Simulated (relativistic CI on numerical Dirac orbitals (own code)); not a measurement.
# Forbidden transitions in Db XXXVIII

Computed by Dirac-Coulomb-Breit CI, separate exchange-only KLI orbitals for each configuration, model QED, unscaled Slater integrals (own radial code, finite nucleus).

Configuration list (outside the closed core [Kr] 4d10 4f14): 5s2.5p6, 5s2.5p5.5d, 5s2.5p5.5f, 5s.5p6.5d, 5s2.5p5.5g, 5s.5p6.5f, 5s2.5p5.6s, 5s.5p6.5g, 5p6.5d2, 5p5.5d3, 5p5.5d2.5f, 5p5.5d2.5g, 5p5.5d2.6s. Double excitations out of closed p, d and f shells are left out; levels of such configurations are missing from the list, as are those of other unlisted configurations, and high levels can miss mixing partners.

```csv
λ vac (Å),Lower,Upper,Type,A (s⁻¹),log gf
24.130,5s2.5p5.5f 3D_1 [14],5p6.5d2 3P_1 [58],E2,7.14e+07,-4.73
27.646,5s.5p6.5d 3D_1 [22],5p6.5d2 3P_1 [58],E2,9.72e+08,-3.48
27.675,5s.5p6.5d 3D_3 [26],5p6.5d2 3F_4 [60],E2,1.30e+09,-2.87
27.713,5s.5p6.5d 3D_1 [22],5p6.5d2 3P_2 [57],E2,6.64e+08,-3.42
27.747,5s.5p6.5d 3D_2 [23],5p6.5d2 3P_1 [58],E2,1.25e+08,-4.36
27.814,5s.5p6.5d 3D_2 [23],5p6.5d2 3P_2 [57],E2,3.49e+08,-3.69
27.918,5s.5p6.5d 3D_1 [22],5p6.5d2 3F_3 [56],E2,4.11e+08,-3.47
28.020,5s.5p6.5d 3D_2 [23],5p6.5d2 3F_3 [56],E2,7.14e+08,-3.23
28.040,5s.5p6.5d 1D_2 [27],5p6.5d2 3F_4 [60],E2,9.32e+08,-3.00
29.342,5s.5p6.5d 3D_2 [23],5p6.5d2 3P_0 [55],E2,1.61e+09,-3.68
29.348,5s.5p6.5d 3D_3 [26],5p6.5d2 3P_1 [58],E2,7.56e+08,-3.53
29.424,5s.5p6.5d 3D_3 [26],5p6.5d2 3P_2 [57],E2,6.21e+08,-3.39
29.654,5s.5p6.5d 3D_3 [26],5p6.5d2 3F_3 [56],E2,4.62e+08,-3.37
29.734,5s.5p6.5d 3D_1 [22],5p6.5d2 3F_2 [54],E2,5.06e+08,-3.47
29.836,5s.5p6.5d 1D_2 [27],5p6.5d2 3P_2 [57],E2,2.36e+08,-3.80
29.850,5s.5p6.5d 3D_2 [23],5p6.5d2 3F_2 [54],E2,9.94e+08,-3.18
30.073,5s.5p6.5d 1D_2 [27],5p6.5d2 3F_3 [56],E2,2.10e+08,-3.70
44.092,5s2.5p5.5d 3P°_0 [2],5s2.5p5.6s 3P°_2 [24],E2,2.48e+07,-4.44
44.590,5s2.5p5.5d 3F°_2 [10],5s2.5p5.6s 3P°_0 [40],E2,2.41e+08,-4.14
44.786,5s2.5p5.5d 3P°_1 [3],5s2.5p5.6s 3P°_2 [24],E2,6.91e+07,-3.98
45.078,5s2.5p5.5d 3F°_3 [4],5s2.5p5.6s 3P°_2 [24],E2,6.87e+07,-3.98
45.253,5s2.5p5.5d 3D°_2 [5],5s2.5p5.6s 3P°_2 [24],E2,8.22e+07,-3.90
49.620,5s2.5p5.5d 3F°_4 [6],5s2.5p5.6s 3P°_2 [24],E2,1.53e+08,-3.55
49.773,5s2.5p5.5d 3P°_2 [12],5s2.5p5.6s 3P°_0 [40],E2,2.42e+08,-4.05
50.035,5s2.5p5.5d 1D°_2 [7],5s2.5p5.6s 3P°_2 [24],E2,2.08e+07,-4.41
50.904,5s2.5p5.5d 3D°_3 [8],5s2.5p5.6s 3P°_2 [24],E2,5.88e+07,-3.94
73.231,5s2.5p5.5d 3F°_4 [6],5s2.5p5.5d 3F°_3 [13],M1,2.48e+07,-3.86
74.917,5s2.5p5.5d 1D°_2 [7],5s2.5p5.5d 3P°_2 [12],M1,1.47e+07,-4.21
75.698,5s2.5p5.5d 3F°_3 [4],5s2.5p5.5d 3F°_2 [10],M1,2.58e+07,-3.96
76.062,5s2.5p5.5d 3D°_3 [8],5s2.5p5.5d 3F°_3 [13],M1,1.02e+07,-4.21
```

Terms are leading LS components. Brackets give the number of a level in order of energy, since labels repeat. The list gives strong lines, with weight on those to low levels, among the lowest 200 of 1252 levels, so that lines to higher ones, which can be the strongest, are missing. Levels whose partners in the same complex of configurations lie outside the list can be far off, and so can their lines. Rates are taken at the computed energies, electric ones in the length gauge.

At this charge energies of transitions that change n are usually good to better than 1 %, and those within a shell (Δn = 0) to a few per cent.

Q: From the table, what is the radiative lifetime of 5s2.5p5.6s 3P°_2?

A: The listed rates from this level add up to about 4.77e+08 s⁻¹, 100 % of its decay; with all channels τ = 2.09e-09 s.

LS names give the leading component of a level, which can be under half, so a name can repeat, a term be missing and a line seem to break the LS rules.

Timing: the run behind this took 2.2 s on one thread of Arm Neoverse N1. The host was shared with other jobs.
